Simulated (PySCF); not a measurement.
Gas-phase reaction: 4 CHF3 + 2 C3H4 (allene) ⇌ C4H6 (butadiene) + 3 CH2FCF3

Energies from PySCF (xtb for GFN2), thermal terms from the rigid-rotor harmonic-oscillator model, ideal gas at 1 bar. † marks an energy on the PBE0/def2-TZVP geometry and frequencies; other levels use their own. MP2 and CCSD(T) freeze the core. All species are closed-shell singlets. MP2 isn't extrapolated to the basis-set limit. CCSD(T) isn't extrapolated to the basis-set limit.

```json
[
 {"level": "CCSD(T)/def2-TZVPP†", "ΔH°(298 K), kJ": "?"},
 {"level": "GFN2-xTB", "ΔH°(298 K), kJ": "?"},
 {"level": "HF/def2-TZVP†", "ΔH°(298 K), kJ": "-174"},
 {"level": "MP2/def2-SVP†", "ΔH°(298 K), kJ": "-221"},
 {"level": "PBE/def2-TZVP†", "ΔH°(298 K), kJ": "?"},
 {"level": "PBE0/def2-SVP†", "ΔH°(298 K), kJ": "-236"},
 {"level": "PBE0/def2-TZVP", "ΔH°(298 K), kJ": "-204"},
 {"level": "ωB97X-V/def2-TZVP†", "ΔH°(298 K), kJ": "?"}
]
```

**Question.** Some entries are withheld; supply them.

**Answer.** 
- CCSD(T)/def2-TZVPP†, ΔH°(298 K), kJ: -200
- GFN2-xTB, ΔH°(298 K), kJ: -250
- PBE/def2-TZVP†, ΔH°(298 K), kJ: -176
- ωB97X-V/def2-TZVP†, ΔH°(298 K), kJ: -227
